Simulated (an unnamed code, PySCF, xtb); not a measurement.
Pulling on the O2–H3 bond in HNaO (SMILES [OH][Na]) (multiplicity 1 held, fragments rigid). Energies count from the point at 0.954 Å.
Geometry at that point (charge 0, multiplicity 1):
```xyz
3

Na     0.000     0.000    -0.917
O      0.000     0.000     1.015
H      0.000     0.000     1.969
```

Restricted levels (R-, RO-) in cc, def2 and unpolarised 6-31G sets keep to the state of the molecule at rest. U- levels take the lowest unrestricted solution at each point, which mixes spins at long bonds. Of the coupled-cluster curves, these end over 12 kcal/mol above U-CCSD(T), on another limit or by the restricted method's failure: R-CCSD/def2-TZVPPD. Curves can end on different states.

Correlated levels freeze the cores. Rows in 6-31G* carry no dispersion term and start afresh at each structure (6-31G* with six Cartesian d functions). MP2/6-31G* freezes PySCF's default core, which is smaller on s-block atoms.

Codes used: unnamed code; PySCF for 6-31G* rows; xtb for the GFN methods. Values without a source in brackets are computed. The GFN methods have no spin term and hold the electronic entropy of 300 K.

Energies in eV.

| R (Å) | GFN2-xTB | R-wB97X-V/def2-TZVPPD | U-wB97X-V/def2-TZVPPD | R-MP2/6-31G* | R-MP2/def2-TZVPPD | R-CCSD/def2-TZVPPD |
|---|---|---|---|---|---|---|
| 0.763 | 1.52 | 1.59 | 1.59 | 1.75 | 1.60 | 1.56 |
| 0.859 | 0.28 | 0.30 | 0.30 | 0.36 | (withheld) | 0.29 |
| 0.954 | 0.00 | 0.00 | 0.00 | 0.00 | 0.00 | 0.00 |
| 1.050 | 0.18 | 0.22 | 0.22 | 0.17 | 0.21 | 0.22 |
| 1.145 | 0.58 | 0.70 | 0.70 | 0.60 | (withheld) | 0.70 |
| 1.288 | 1.33 | 1.62 | 1.62 | 1.44 | (withheld) | 1.59 |
| 1.431 | 2.12 | 2.58 | 2.58 | 2.33 | 2.52 | 2.49 |
| 1.670 | 3.33 | 4.04 | 4.03 | 3.67 | 3.97 | 3.77 |
| 1.908 | 4.28 | 5.24 | 4.84 | 4.76 | 5.15 | 4.70 |
| 2.195 | 5.10 | 6.36 | 5.22 | 5.74 | 6.23 | 5.43 |
| 2.576 | 5.76 | 7.43 | 5.28 | 6.56 | 7.16 | 5.94 |
| 3.054 | 6.14 | 8.31 | 5.28 | 6.96 | 7.73 | 6.21 |

### Question
Some entries are withheld; supply them.

### Answer

- 1.288, R-MP2/def2-TZVPPD: 1.57
- 1.145, R-MP2/def2-TZVPPD: 0.67
- 0.859, R-MP2/def2-TZVPPD: 0.31

Doubts at one or more of the structures used: a restricted determinant that unrestricted orbitals would lower (R-wB97X-V/def2-TZVPPD, R-MP2/6-31G*, R-MP2/def2-TZVPPD, R-CCSD/def2-TZVPPD); a spin-contaminated determinant (U-wB97X-V/def2-TZVPPD); T1 above 0.05 (R-CCSD/def2-TZVPPD); other coupled-cluster roots lie near (R-CCSD/def2-TZVPPD).
